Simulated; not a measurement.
Mc I, 115 electrons, occupied as [Rn] 5f14 6d10 7s2 7p3 (a chosen configuration; the ground configuration is not known).

All-electron calculation, Dirac Kohn-Sham, LDA (Slater exchange, VWN5 correlation), spin-unpolarised, spherical densities, finite nucleus; open shells fill j = l - 1/2 first; Fermi nuclear charge, rms radius 6.1 fm (estimated from 0.836 A^(1/3) + 0.57 fm). Program: a radial shooting solver on a logarithmic mesh with Libxc functionals.

Energy parts (eV):
| part | energy |
|---|---|
| total | -1386562.85 |
| kinetic | 2043011.11 |
| electron-nucleus | -3899359.14 |
| Hartree | 489329.48 |
| exchange-correlation | -19544.30 |

Orbitals (lengths in bohr, moments of r in powers of bohr):
orbital,occ.,eigenvalue (eV),<r^4>,<r^2>,<r>
1s1/2,2,-205744.0,5.261e-08,0.0001281,0.009327
2s1/2,2,-42368.03,6.167e-06,0.001807,0.03819
2p1/2,2,-41437.36,3.125e-06,0.001142,0.02929
2p3/2,4,-28803.39,0.00001039,0.002288,0.04325
3s1/2,2,-11425.61,0.0002243,0.01204,0.1017
3p1/2,2,-10938.00,0.0001780,0.01042,0.09360
3p3/2,4,-7869.222,0.0004218,0.01639,0.1185
3d3/2,4,-7072.071,0.0002519,0.01195,0.1008
3d5/2,6,-6566.343,0.0003114,0.01345,0.1074
4s1/2,2,-3308.776,0.004201,0.05414,0.2184
4p1/2,2,-3062.775,0.003989,0.05213,0.2133
4p3/2,4,-2180.443,0.008341,0.07602,0.2585
4d3/2,4,-1790.540,0.007808,0.07175,0.2495
4d5/2,6,-1652.464,0.009272,0.07842,0.2612
4f5/2,6,-1141.474,0.007410,0.06646,0.2401
4f7/2,8,-1100.474,0.008023,0.06936,0.2456
5s1/2,2,-883.7755,0.05946,0.2071,0.4299
5p1/2,2,-770.9555,0.06381,0.2130,0.4350
5p3/2,4,-512.2205,0.1318,0.3064,0.5224
5d3/2,4,-346.1836,0.1696,0.3413,0.5489
5d5/2,6,-310.3157,0.2029,0.3733,0.5742
5f5/2,6,-112.6424,0.3892,0.4895,0.6503
5f7/2,8,-104.6894,0.4286,0.5129,0.6657
6s1/2,2,-172.7836,0.9643,0.8327,0.8648
6p1/2,2,-130.2311,1.236,0.9337,0.9141
6p3/2,4,-72.5186,3.010,1.445,1.137
6d3/2,4,-22.7245,8.728,2.321,1.425
6d5/2,6,-17.7964,12.05,2.694,1.531
7s1/2,2,-16.8989,36.78,4.920,2.090
7p1/2,2,-7.6007,94.16,7.518,2.559
7p3/2,1,-2.7826,495.8,16.67,3.779

The highest occupied level is 7p3/2 at -2.783 eV. The density falls to 0.001 e/bohr^3 at r = 4.69 bohr.

Run time: the run behind this needed 0.29 s of wall time on one thread (processor not recorded).
